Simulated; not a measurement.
Species: the tantalum ion Ta+. Configuration: [Xe] 4f14 5d3 6s1. Method: scalar-relativistic Kohn-Sham, PBE, spin-unpolarised, spherical densities, point nucleus; computed with a radial shooting solver on a logarithmic mesh with Libxc functionals.

Unscreened Slater integrals over Kohn-Sham orbitals (eV).

integral,value
"F0(5d,5d)",11.788
"F2(5d,5d)",5.9194
"F4(5d,5d)",3.8335
"F0(5d,6s)",9.1261
"G2(5d,6s)",2.8627
"F0(5d,4f)",15.587
"F2(5d,4f)",3.3250
"F4(5d,4f)",1.5315
"G1(5d,4f)",1.3450
"G3(5d,4f)",1.1202
"G5(5d,4f)",0.85987
"F0(5d,5p)",14.164
"F2(5d,5p)",6.4774
"G1(5d,5p)",7.4389
"G3(5d,5p)",4.5433
"F0(6s,6s)",7.9848
"F0(6s,4f)",10.468
"G3(6s,4f)",0.31560
"F0(6s,5p)",9.9313
"G1(6s,5p)",0.76999
"F0(4f,4f)",39.463
"F2(4f,4f)",18.876
"F4(4f,4f)",11.868
"F6(4f,4f)",8.5458
"F0(4f,5p)",23.150
"F2(4f,5p)",7.4440
"G2(4f,5p)",3.4541
"G4(4f,5p)",2.7378
"F0(5p,5p)",18.954
"F2(5p,5p)",10.188

Derived for the open shells (J is the average intra-shell exchange parameter used in DFT+U). 5d: Racah B = F2/49 - 5 F4/441 = 0.07734 eV, C = 35 F4/441 = 0.3042 eV, C/B = 3.93, F4/F2 = 0.648, J = (F2 + F4)/14 = 0.6966 eV.

The calculation behind this needed 0.41 s on one thread (processor not recorded).
